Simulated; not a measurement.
Computed with an electronic-structure code on PBE0-D4/def2-TZVP structures; ΔE is electronic, products minus reactants. CBS: MP2 limit from def2 TZ/QZ plus the TZ coupled-cluster correction, frozen cores. Functionals use def2-TZVPP. B3LYP here is the variant with VWN-RPA as its local correlation; programs differ in this. Scalar relativity is left out up to krypton. One conformer a species, not always the lowest.

`C[Si](O)(F)[SiH3]` + `[F][Zn][CH2][SiH3]` → `C[Si](F)([SiH3])[SiH3]` + `O[CH2][Zn][F]`  (redistribution)

| level | ΔE (kJ/mol) | difference from CCSD(T)/CBS |
| --- | --- | --- |
| PBE-D4 | 210.9 | -39.8 |
| r2SCAN-D4 | 237.7 | -13.0 |
| PBE0-D4 | 227.1 | -23.6 |
| ωB97M-V | 248.8 | -1.9 |
| B2PLYP | 247.1 | -3.6 |
| PBE0 | 228.1 | -22.6 |
| B3LYP | 233.8 | -16.9 |
| MP2/def2-TZVPP | 265.6 | 14.9 |
| SCS-MP2/def2-TZVPP | 259.8 | 9.1 |
| CCSD/def2-TZVPP | 252.6 | 1.9 |
| HF/def2-QZVPP | 264.1 | 13.4 |
| MP2/def2-QZVPP | 266.4 | 15.7 |
| SCS-MP2/def2-QZVPP | 260.8 | 10.1 |
| HF/CBS(def2) | 264.3 | 13.6 |
| MP2/CBS(def2) | 266.3 | 15.6 |
| CCSD/CBS(def2) | 253.2 | 2.5 |
| CCSD(T)/CBS | 250.7 | 0 |

Largest T1 diagnostic among the species: 0.016.

From PBE to PBE0 (25 % exact exchange), in def2-TZVPP and without D4, ΔE moves by +16.5 kJ/mol.

Wall times of runs on species here (7 to 14 atoms): PBE-D4/def2-TZVPP single point (4 runs), 1.4 to 3.8 s each on 2 to 4 threads, plus one NVIDIA H100 GPU for one of the runs; PBE0-D4/def2-TZVP vibrational analysis (2 runs), 55 s to 2.9 min each on 4 threads. They ran on various AMD EPYC and Arm Neoverse processors. The hosts and some GPUs were shared with other jobs. The program was a development build.
